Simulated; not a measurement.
Gas-phase electronic energies from the program, PBE0-D4/def2-TZVP geometries. CCSD(T)/CBS adds triple-zeta CCSD(T) − MP2 to the extrapolated MP2 energy (def2 sets, frozen cores). This one scheme is used for every species. DFT in def2-TZVPP. B3LYP here is the variant with VWN-RPA as its local correlation; programs differ in this. def2 core potentials past Kr. For Sn outer-core shells are correlated without core-valence functions, which leaves a few kJ/mol of doubt a bond.

Consider the redistribution: `[CH3][SnH]([AlH2])[SiH3]` + `BB` → `[BH2][SnH]([CH3])[SiH3]` + `[BH2][AlH2]`.

Task: Is it downhill or uphill in electronic energy at CCSD(T)/CBS, and by how much? (An estimate is asked.)

Result: the program gave: Uphill: ΔE = +81.6 kJ/mol.

Task: What do these levels give: r2SCAN-D4, B3LYP-D4, ωB97M-V, B2PLYP, CCSD/def2-TZVPP, MP2/CBS(def2)? (Best estimate.)

Result: The calculation gave: r2SCAN-D4 93.5, B3LYP-D4 89.8, ωB97M-V 85.9, B2PLYP 86.4, CCSD/def2-TZVPP 77.4, MP2/CBS(def2) 85.8 kJ/mol.

Largest T1 diagnostic among the species: 0.013.

Wall-clock times of runs on species here (6 to 13 atoms): PBE0-D4/def2-TZVPP single point (4 runs), 0.65 to 3.3 s each; CCSD(T)/def2-TZVPP single point (4 runs), 2.3 s to 2.8 min each. They ran on 2 to 4 threads of various Arm Neoverse and Intel Xeon processors. The hosts were shared, and the program was a development build.
